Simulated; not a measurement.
Consider the ligand exchange at the Si–N bond: `F[SiH2]N[SiH3]` + `BNC` → `BN(C)[SiH2]F` + `N[SiH3]`.

Computed with an electronic-structure code on PBE0-D4/def2-TZVP structures; ΔE is electronic, products minus reactants. CCSD(T)/CBS adds triple-zeta CCSD(T) − MP2 to the extrapolated MP2 energy (def2 sets, frozen cores). This one scheme is used for every species. DFT in def2-TZVPP. Each species was taken in one conformer, which may not be the lowest.

```tsv
level	ΔE (kJ/mol)
PBE0-D4	30.0
ωB97X-V	28.4
r2SCAN	30.1
PBE0	31.3
MP2/def2-TZVPP	26.2
SCS-MP2/def2-TZVPP	27.2
CCSD(T)/def2-TZVPP	27.5
SCS-MP2/def2-QZVPP	27.2
```

Question: What does CCSD(T)/CBS give? (An estimate is asked.)

Answer: The calculation gave: +27.5 kJ/mol. The listed levels differ from it by 2.5, 0.9, 2.6, 3.8, -1.3, -0.3, 0.0, -0.3 kJ/mol.

Largest T1 diagnostic among the species: 0.012.

In def2-TZVPP, CCSD(T) changes the Hartree–Fock value by −3.6 kJ/mol (the triples alone add −0.6 kJ/mol) and MP2 changes it by −5.0 kJ/mol.

CCSD(T)/CBS has its own doubt, a few kJ/mol and more with outer-core shells, so smaller differences from it don't rank the levels.

Wall times of runs on species here: CCSD(T)/def2-QZVPP single point (2 runs), 13 to 49 s each. They ran on 2 to 4 threads of AMD EPYC 7R13 or Arm Neoverse V2, plus one NVIDIA H100 GPU for one of the runs. Shared hosts and GPUs; development build.
